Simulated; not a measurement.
Correlation energies from several functionals, in hartree. Species: Am [Rn] 5f7 7s2; As [Ar] 3d10 4s2 4p3; No [Rn] 5f14 7s2. Method: non-relativistic Kohn-Sham, PBE, spin-polarised, spherical densities, point nucleus; computed with a radial shooting solver on a logarithmic mesh with Libxc functionals. Every spin shell is full or empty, so the densities are truly spherical. Functionals are evaluated on that one density, not self-consistently.

PW92: Am -10.017; As -2.9270; No -10.973
VWN5: Am -10.056; As -2.9411; No -11.016
PBE: Am -5.9723; As -1.5581; No -6.6148
PBEsol: Am -6.6658; As -1.7847; No -7.3622
P86: Am -6.7025; As -1.7725; No -7.4052
PW91: Am -6.3962; As -1.6918; No -7.0723
AM05: Am -9.4709; As -2.7020; No -10.394
OP (B88): Am -5.0639; As -1.4963; No -5.5653
revTPSS: Am -6.0185; As -1.5859; No -6.6612
SCAN: Am -6.0411; As -1.5690; No -6.6891
r2SCAN: Am -6.0531; As -1.5802; No -6.6953
B95: Am -7.4560; As -1.8590; No -8.2706

Timing: 3 timed runs behind this needed 0.29 to 0.51 s of wall time each, on one thread (processor not recorded).
